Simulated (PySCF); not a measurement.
## Pu⁶⁶⁺: ionisation energy

Pu⁶⁶⁺ [Ar] 3d10 → Pu⁶⁷⁺ [Ar] 3d9 [3d3/2^4 3d5/2^5, M_J = 5/2], as a difference of total energies. All numbers are calculated (PySCF 2.14, the two-component X2C-1e Hamiltonian, in an uncontracted even-tempered set (15 s from 23 bohr⁻², ratio 2.8; 13 p from 29 bohr⁻², ratio 2.8; 8 d from 29 bohr⁻², ratio 2.8; 3 f from 110 bohr⁻², ratio 3)). Correlated levels: [Ne] frozen; the 72 highest virtual spinors dropped. "Screened" scales the spin-orbit matrix elements by Boettger's factors to mimic the two-electron term; Breit and QED terms are absent.

| method | ionisation energy (eV) |
| --- | --- |
| GHF (spin-free) | 7914.5 |
| GMP2 (spin-free) | 7915.9 |
| GHF (screened spin-orbit) | 7828.4 |
| GMP2 (screened spin-orbit) | 7829.8 |

Breit and QED terms and the two-electron picture change are absent.

The spin-free rows lack the spin-orbit shift.

For comparison: 7830 ± 40 eV (theoretical estimate listed by NIST; NIST Atomic Spectra Database, ionization energies).
